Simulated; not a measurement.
`SC1BO1`. The species carries charge 0 and has multiplicity 1.

Cartesian coordinates in Å:
```
S 1.581 0.902 0.140
C 0.269 -0.047 -0.551
B -1.003 -0.453 0.158
O -0.054 -1.376 0.108
H 0.897 1.467 1.148
H 0.396 -0.173 -1.621
H -2.086 -0.320 0.618
```

(1) List the harmonic frequencies (cm⁻¹, unscaled) at PBE0-D4/def2-TZVP. (Best estimate.)

(2) Is this a minimum?

(3) Give the ideal-gas thermochemistry at 298.15 K and 1 bar (rigid rotor, harmonic oscillator; point group C1, symmetry number 1).

## Answers

(1) The calculation gave: 242, 308, 361, 642, 690, 796, 883, 966, 1006, 1183, 1279, 1457, 2699, 2746, 3174.

(2) Yes, all 15 modes are real.

(3) Zero-point energy 110.2 kJ/mol; H(298) − E = 124.8 kJ/mol; entropy 288.4 J/(mol·K), of which translation 162.5, rotation 102.3, vibration 23.6; G(298) − E = 38.8 kJ/mol.

Wall-clock times of runs on this molecule (7 atoms): PBE0-D4/def2-TZVP relaxation, 25 s; PBE0-D4/def2-TZVP vibrational analysis, 80 s. They ran on 2 threads of Arm Neoverse V1. The hosts were shared, so the times are rough. The program was a development build.
